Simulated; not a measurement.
Reactions of `[NH2][Sn][O][SiH3]`.

Gas-phase electronic energies from the program, PBE0-D4/def2-TZVP geometries. CCSD(T)/CBS is the MP2 limit (def2-TZVPP, def2-QZVPP) plus CCSD(T) − MP2 in def2-TZVPP, frozen cores. DFT in def2-TZVPP. def2 core potentials past Kr. For Ge, Sn outer-core shells are correlated without core-valence functions, which leaves a few kJ/mol of doubt a bond. Scalar relativity is left out up to krypton. One conformer a species, not always the lowest.

```tsv
reaction	r2SCAN-D4 (eV)
`[NH2][Sn][O][SiH3]` + `CC(=N)Cl` → `C/C(Cl)=N\[SiH3]` + `[NH2][Sn][OH]`	0.79
`[NH2][Sn][O][SiH3]` + `[OH][GeH2][O][SiH3]` → `[NH2][Sn][OH]` + `[SiH3][O][GeH2][O][SiH3]`	0.11
`[NH2][Sn][O][SiH3]` + `C[O][Zn][O]C` → `C[O][Zn][O][SiH3]` + `C[O][Sn][NH2]`	-0.08
`[NH2][Sn][O][SiH3]` + `[OH][Al]([O][SiH3])[O][SiH3]` → `[SiH3][O][Al]([O][SiH3])[O][SiH3]` + `[NH2][Sn][OH]`	0.01
```

Q: Give the CCSD(T)/CBS values in the same order. (Best estimate.)

A: The calculation gave: 0.83, 0.10, -0.10, 0.03 eV.

Largest T1 diagnostic: 0.017, for `C[O][Sn][NH2]`.

Wall times of runs on species here: CCSD(T)/def2-TZVPP single point (9 runs), 13 s to 5.1 min each. They ran on 2 to 8 threads of various AMD EPYC and Arm Neoverse processors (where recorded), plus one NVIDIA H100 GPU for one of the runs. Some shared hosts and GPUs; development build.
